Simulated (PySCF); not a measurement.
Structure with atom numbers: `[O:1]=[C:2]([OH:3])[c:4]1[cH:5][cH:6][cH:7][o:8]1`. Hydrogens are named by the atom that carries them.

Level of theory: GIAO PBE0/pcSseg-1 shieldings, geometry from PBE0-D3(BJ)/def2-SVP, in PySCF 2.14.0 with density-fitted response routines (in vacuum, single conformer, relativity neglected).

References, each an isolated molecule treated in the same way: ¹³C against TMS.

**Question.** Do the ¹³C shifts follow the atomic charges (in e)? Tabulate both.

**Answer.** 
```
atoms  hybridisation  δ (ppm)  σ para (ppm)  Hirshfeld    IAO  Mulliken  ESP-fitted
   C2            sp2    159.8          -222      +0.19  +0.51     +0.48       +0.65
   C7            sp2    151.3          -218      +0.03  +0.04     +0.17       +0.01
   C4            sp2    146.8          -216      +0.03  +0.09     +0.15       +0.12
   C5            sp2    124.6          -192      -0.07  -0.18     -0.09       -0.20
   C6            sp2    117.0          -189      -0.08  -0.22     -0.16       -0.30
```

Correlation coefficients of δ with charge over these carbons: Hirshfeld +0.91, IAO +0.89, Mulliken +0.95, ESP-fitted +0.88; with the paramagnetic shielding -0.99. With so few points these coefficients are fragile. Charge is one influence among several: hybridisation and low-lying excitations act through the paramagnetic term.

Shifts are as computed. Against solution values, carbons near 30 ppm lie about +2 ppm off and those near 130 ppm about +4 ppm. Of 246 compounds with measured shifts, 49 miss one by over three times the rms of a fit or turn the order of signals round; such compounds aren't used in these exercises. Hydrogen bonding in solution deshields acid and N–H amide carbonyl carbons by as much as 10 ppm beyond these values.

The PBE0/pcSseg-1 NMR shielding run behind this (12 atoms in its input) took 12 s of wall time on one thread (processor not recorded).
